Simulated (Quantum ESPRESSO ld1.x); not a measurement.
Task: These are the eigenvalues of the occupied orbitals of an atom or ion with whole-number occupations (eV). Method: Dirac Kohn-Sham, BLYP, spin-unpolarised, spherical densities, point nucleus; computed with ld1.x of Quantum ESPRESSO 7.5.

| orbital | eigenvalue |
|---|---|
| 1s1/2 | -93131.2 |
| 2s1/2 | -16799.4 |
| 2p1/2 | -16146.2 |
| 2p3/2 | -13688.5 |
| 3s1/2 | -4082.60 |
| 3p1/2 | -3787.67 |
| 3p3/2 | -3235.49 |
| 3d3/2 | -2754.83 |
| 3d5/2 | -2638.26 |
| 4s1/2 | -955.486 |
| 4p1/2 | -826.766 |
| 4p3/2 | -689.742 |
| 4d3/2 | -481.067 |
| 4d5/2 | -455.512 |
| 4f5/2 | -184.085 |
| 5s1/2 | -179.649 |
| 4f7/2 | -178.106 |
| 5p1/2 | -134.337 |
| 5p3/2 | -107.121 |
| 5d3/2 | -43.4119 |
| 5d5/2 | -39.9601 |
| 6s1/2 | -24.7605 |
| 6p1/2 | -14.9096 |
| 6p3/2 | -12.1064 |

Which element is it, and in what charge state? The configuration may be excited. Open shells, if any, are shared by 2j + 1.

Result: Z = 84, polonium, charge +1: Po+ in [Hg] 6p3. The list shows which subshells hold electrons but not how many an open one holds; the 1s level, -3422.5 hartree, gives Z - s = 82.7 by -(Z - s)^2/2, which with screening and relativity narrows Z to a few neighbours, and the depths of the outer levels then fix element, charge and occupations together.

Time and hardware: the run behind this needed 1.7 s of wall time on one thread (processor not recorded).
